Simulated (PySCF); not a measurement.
Several molecules and their computed UV-vis stick spectra, shuffled. Method: TDDFT CAM-B3LYP/def2-SVPD, vertical, gas phase, core orbitals frozen in the response (PySCF 2.14.0, density-fitted response routines). Geometries: GFN2-xTB; one conformer of each isolated species. Triplets are in the Tamm–Dancoff approximation.

A. `C=C[C@@H]1O[SiH2]OC1=O` (C4H6O3Si)
B. `NS` (H3NS)
C. `C[SiH2]/C=C(/Cl)C(C)=O` (C5H9ClOSi)
D. `O=S1(=O)OCOC1=S` (C2H2O4S2)
E. `C#C[C@@H]1[SiH2]N[SiH2][C@@H]1F` (C4H8FNSi2)

Lowest singlet levels (six at most, fewer where fewer were computed) with oscillator strengths:

1. 239 nm (f 0.002); 207 nm (f 0.030); 196 nm (f 0.046); 174 nm (f 0.025); 173 nm (f 0.016); 160 nm (f 0.032); T1 4.62 eV
2. 216 nm (f 0.009); 173 nm (f 0.020); 171 nm (f 0.043); 171 nm (f 0.121); 169 nm (f 0.040); 164 nm (f 0.047); T1 4.50 eV
3. 313 nm (f 0.000); 245 nm (f 0.152); 221 nm (f 0.003); 203 nm (f 0.011); 190 nm (f 0.031); 186 nm (f 0.010); T1 3.23 eV
4. 405 nm (f 0.000); 229 nm (f 0.209); 200 nm (f 0.002); 190 nm (f 0.007); 179 nm (f 0.105); 173 nm (f 0.049); T1 2.64 eV
5. 198 nm (f 0.007); 194 nm (f 0.002); 184 nm (f 0.001); 180 nm (f 0.006); 178 nm (f 0.010); 177 nm (f 0.002); T1 5.44 eV

Task: Match each spectrum to its molecule.

Result: 1 = B, 2 = A, 3 = C, 4 = D, 5 = E.
- A: S1 at 5.73 eV, HOMO→LUMO+1 (36%), HOMO-1→LUMO+1 (25%), HOMO→LUMO+4 (15%); Löwdin shares by element: HOMO carbon 57% or more, oxygen 19% or more (atoms not listed hold the other 23%); LUMO silicon 40%, hydrogen 26% or more, oxygen 15% or more (atoms not listed hold the other 18%); HOMO -9.19 and LUMO 0.47 eV.
- B: S1 at 5.19 eV, HOMO→LUMO (86%), HOMO→LUMO+4 (8%); Löwdin shares by element: HOMO sulfur 78%, nitrogen 11%, hydrogen 7% or more; LUMO sulfur 64%, hydrogen 17% or more, nitrogen 12%; HOMO -8.51 and LUMO 0.56 eV; point group Cs.
- C: S1 at 3.96 eV, HOMO-1→LUMO (78%), HOMO→LUMO (8%); Löwdin shares by element: HOMO carbon 42% or more, chlorine 26%, oxygen 9% (atoms not listed hold the other 22%); LUMO carbon 61% or more, oxygen 17% (atoms not listed hold the other 22%); HOMO -9.17 and LUMO -1.23 eV.
- D: S1 at 3.06 eV, HOMO→LUMO (99%); S1 has the pattern of n→π* at C=S; HOMO -9.13 and LUMO -1.82 eV.
- E: S1 at 6.25 eV, HOMO-1→LUMO (76%), HOMO→LUMO (19%); Löwdin shares by element: HOMO carbon 68% or more, nitrogen 9% (atoms not listed hold the other 23%); LUMO silicon 42%, hydrogen 14% or more, nitrogen 8% (atoms not listed hold the other 36%); HOMO -8.77 and LUMO 0.76 eV.

Run times: 5 timed runs behind this (TDDFT CAM-B3LYP/def2-SVPD; inputs of 5 to 17 atoms) took 2.2 s to 2.3 min of wall time each (median 75 s), on one thread of Arm Neoverse N1 or Arm Neoverse V1 (where recorded). Some hosts were shared with other jobs.
